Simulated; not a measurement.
Q: Th3+, 87 electrons, occupied as [Rn] 5f1 (the NIST ground configuration). Calculated with a radial shooting solver on a logarithmic mesh with Libxc functionals: Dirac Kohn-Sham, PBE, spin-unpolarised, spherical densities, finite nucleus; open shells fill j = l - 1/2 first; Fermi nuclear charge, rms radius 5.7848 fm. Some entries of the table are withheld. Estimate them.

orbital,occ.,eigenvalue (eV),<r> (bohr)
1s1/2,2,-109682.4,0.01411
2s1/2,2,-20333.00,0.05847
2p1/2,2,-19611.08,0.04746
2p3/2,4,-16178.46,0.05741
3s1/2,2,-5108.091,0.1521
3p1/2,2,(1),(2)
3p3/2,4,(3),(4)
3d3/2,4,-3453.046,0.1390
3d5/2,6,-3291.675,0.1443
4s1/2,2,-1297.015,0.3316
4p1/2,2,-1147.668,0.3303
4p3/2,4,-945.0842,0.3663
4d3/2,4,-704.1576,0.3643
4d5/2,6,-666.6755,0.3752
4f5/2,6,-350.6678,0.3676
4f7/2,8,-341.1137,0.3732
5s1/2,2,-299.0529,0.6987
5p1/2,2,-242.1248,0.7294
5p3/2,4,-195.8198,0.8088
5d3/2,4,-112.3261,(5)
5d5/2,6,-105.5470,(6)
6s1/2,2,-64.7183,1.548
6p1/2,2,-48.4852,1.724
6p3/2,4,-40.7580,1.932
5f5/2,1,(7),1.569
5f7/2,0,(8),1.605
6d3/2,0,-21.8357,2.621
6d5/2,0,-21.1143,2.701
7s1/2,0,-20.8828,(9)

A: 
(1) 3p1/2 eigenvalue (eV): -4776.047
(2) 3p1/2 <r> (bohr): 0.1430
(3) 3p3/2 eigenvalue (eV): -3989.887
(4) 3p3/2 <r> (bohr): 0.1610
(5) 5d3/2 <r> (bohr): 0.9168
(6) 5d5/2 <r> (bohr): 0.9456
(7) 5f5/2 eigenvalue (eV): -22.8244
(8) 5f7/2 eigenvalue (eV): -22.1921
(9) 7s1/2 <r> (bohr): 3.414

Timing: the calculation behind this needed 0.3 s (wall time) on one thread (processor not recorded).
